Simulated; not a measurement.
Results of a calculation; reference values are marked as such.
Species: neutral thallium. Configuration: [Hg] 6p1 (the NIST ground configuration).

Level of theory: Dirac Kohn-Sham, LDA (Slater exchange, Perdew-Wang correlation), spin-unpolarised, spherical densities, point nucleus; open shells fill j = l - 1/2 first (a radial shooting solver on a logarithmic mesh with Libxc functionals).

Energy parts (hartree):
part                       energy
total                 -20277.8497
kinetic                23501.0069
electron-nucleus      -51261.0539
Hartree                 7853.0164
exchange-correlation    -370.8191

Orbitals (lengths in bohr, moments of r in powers of bohr; <r^-3> diverges for s and p1/2; r(90%) holds 90 % of the orbital's charge):
\begin{tabular}{lrrrrr}
orbital & occ. & eigenvalue (hartree) & r(90%) & <r^-3> & <1/r> \\ \hline
1s1/2 & 2 & -3139.213 & 0.0299 & - & 99.47 \\
2s1/2 & 2 & -558.4895 & 0.107 & - & 24.54 \\
2p1/2 & 2 & -536.1819 & 0.0934 & - & 24.48 \\
2p3/2 & 4 & -460.3382 & 0.105 & 22380 & 19.68 \\
3s1/2 & 2 & -133.2609 & 0.261 & - & 8.997 \\
3p1/2 & 2 & -123.1948 & 0.252 & - & 8.909 \\
3p3/2 & 4 & -106.3368 & 0.275 & 5255 & 7.654 \\
3d3/2 & 4 & -89.69800 & 0.248 & 921.5 & 7.556 \\
3d5/2 & 6 & -86.09571 & 0.255 & 756.3 & 7.275 \\
4s1/2 & 2 & -29.69718 & 0.562 & - & 3.819 \\
4p1/2 & 2 & -25.36431 & 0.571 & - & 3.710 \\
4p3/2 & 4 & -21.25630 & 0.620 & 1284 & 3.272 \\
4d3/2 & 4 & -14.17872 & 0.647 & 203.6 & 3.075 \\
4d5/2 & 6 & -13.41240 & 0.663 & 163.2 & 2.975 \\
5s1/2 & 2 & -4.79123 & 1.25 & - & 1.576 \\
4f5/2 & 6 & -4.26476 & 0.740 & 35.26 & 2.625 \\
4f7/2 & 8 & -4.09560 & 0.751 & 33.43 & 2.587 \\
5p1/2 & 2 & -3.33138 & 1.36 & - & 1.451 \\
5p3/2 & 4 & -2.57983 & 1.50 & 230.7 & 1.288 \\
5d3/2 & 4 & -0.60288 & 2.09 & 22.33 & 0.9730 \\
5d5/2 & 6 & -0.52170 & 2.19 & 17.16 & 0.9311 \\
6s1/2 & 2 & -0.34542 & 3.70 & - & 0.5157 \\
6p1/2 & 1 & -0.11276 & 5.30 & - & 0.3766 \\
6p3/2 & 0 & -0.07442 & 6.29 & 10.62 & 0.3172 \\
7s1/2 & 0 & -0.01072 & 14.9 & - & 0.1339 \\
\end{tabular}

The highest occupied level is 6p1/2 at -3.068 eV. The density falls to 0.001 e/bohr^3 at r = 4.51 bohr. For comparison, the ionisation energy in NIST's Atomic Spectra Database is 6.108 eV (measured). In exact Kohn-Sham theory the highest level is minus the ionisation energy, but local and semilocal functionals leave it too shallow, through self-interaction and a potential that decays too fast; potentials with the right tail come closer.

Beside tabulated values, note that spin-unpolarised runs miss the spin-polarisation part of the exchange energy of open shells.

Run time: the run behind this took 0.31 s of wall time on one thread (processor not recorded).
